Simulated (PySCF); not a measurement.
Finite-field polarisability of Te(2+) (tellurium, charge +2)

[Kr] 4d10 5s2 5p2, high-spin 3P determinant. Calculation: PySCF 2.14, in aug-cc-pwCVDZ-PP with ECP28MDF (6s5p4d1f, 48 functions); a scalar-relativistic core potential. Frozen: 4s2 4p6 4d10. Energy changes in a uniform field (μhartree):

| axis | F (au) | HF | MP2 | CCSD | CCSD(T) |
| --- | --- | --- | --- | --- | --- |
| x | 0.0036 | -101.352 | -97.871 | -96.553 | -96.569 |
| x | 0.0072 | -405.415 | -391.496 | -386.222 | -386.287 |
| y | 0.0036 | -101.176 | -98.354 | -97.189 | -97.208 |
| y | 0.0072 | -404.756 | -393.474 | -388.813 | -388.888 |

By symmetry the remaining axis equals y.

Problem. Derive α along x at CCSD(T) from the two fields.

Solution. With ΔE = −αF²/2 − γF⁴/24, α = −(16 ΔE(F) − ΔE(2F))/(6F²) = 14.90 bohr³.

Problem. And the mean polarisability at each level?

Solution. The components xx, yy, zz at CCSD(T) are 14.90, 15.00, 15.00, the third axis being equal by symmetry to one of the two computed. Means: HF 15.62, MP2 15.15, CCSD 14.97, CCSD(T) 14.97 bohr³.

A double-zeta set is small for polarisabilities.
